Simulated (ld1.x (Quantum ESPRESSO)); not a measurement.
Configuration tests for Zr (Z = 40) (PAW)

ld1.x (Quantum ESPRESSO) 7.5 input, shortened:

```
&input
   title='Zr', zed=40., rel=0, dft='PZ', iswitch=3,
   config='[Kr] 4d2 5s2 5p0'
 /
 &inputp
   pseudotype=3, lpaw=.true., tm=.true., lloc=-1, rcloc=2.05,
   nlcc=.true., new_core_ps=.true., rcore=1.15,
   which_augfun='BESSEL', rmatch_augfun=1.60
 /
6
4S  1  0   2.00   0.00  1.80  2.20  0.0
5S  2  0   2.00   0.00  1.80  2.20  0.0
4P  2  1   6.00   0.00  1.80  2.10  0.0
5P  3  1   0.00   0.00  1.80  2.10  0.0
4D  3  2   2.00   0.00  1.75  2.10  0.0
4D  3  2   0.00   2.90  1.75  2.10  0.0
 &test
   configts(1)='4s2 4p6 4d2 5s2 5p0'
 /
```

Energies are relative to the spin-unpolarised reference configuration 4s2 4p6 4d2 5s2 5p0; without spin polarisation the order of configurations can differ from experiment. Spin-polarised rows fill each open shell by Hund’s rule, majority spin first.

Its overlap operator is not positive definite in a basis up to 400 Ry (lowest eigenvalue p -24.99), so the file is unfit for use: the generalised eigenproblem breaks down once the basis is large enough, and its test numbers describe a broken file.

```json
{"valence configuration": "4s2 4p6 4d2 5s1 5p0", "charge": "+1", "ΔE all-electron (eV)": "7.132", "error AE − PS (meV)": "-4.1"}
{"valence configuration": "4s2 4p6 4d2 5s0 5p0", "charge": "+2", "ΔE all-electron (eV)": "20.033", "error AE − PS (meV)": "-35"}
{"valence configuration": "4s2 4p6 4d1 5s0 5p0", "charge": "+3", "ΔE all-electron (eV)": "43.179", "error AE − PS (meV)": "-5.4"}
{"valence configuration": "4s2 4p6 4d2 5s0 5p2", "charge": "0", "ΔE all-electron (eV)": "5.948", "error AE − PS (meV)": "+120"}
{"valence configuration": "4s2 4p6 4d3 5s1 5p0", "charge": "0", "ΔE all-electron (eV)": "0.765", "error AE − PS (meV)": "-20"}
{"valence configuration": "4s2 4p6 4d2 5s1.5 5p0", "charge": "+0.5", "ΔE all-electron (eV)": "2.875", "error AE − PS (meV)": "-0.7"}
{"valence configuration": "4s1 4p6 4d2 5s2 5p0", "charge": "+1", "ΔE all-electron (eV)": "58.221", "error AE − PS (meV)": "-35"}
{"valence configuration": "4s2 4p6 4d2 5s2 5p0 (spin-polarised)", "charge": "0", "ΔE all-electron (eV)": "-0.492", "error AE − PS (meV)": "-1.1"}
{"valence configuration": "4s2 4p6 4d2 5s1 5p0 (spin-polarised)", "charge": "+1", "ΔE all-electron (eV)": "6.074", "error AE − PS (meV)": "-4.4"}
```

These tests converged, but a pseudo level misses the all-electron one widely, so the file describes the atom poorly there or has found another state: 4s2 4p6 4d2 5s1.5 5p0: empty 5p by 2.7 eV (a node warning on the way).

The ghost test of this file was not conclusive.

The calculation behind this took 2.3 s of wall time on one thread (processor not recorded).
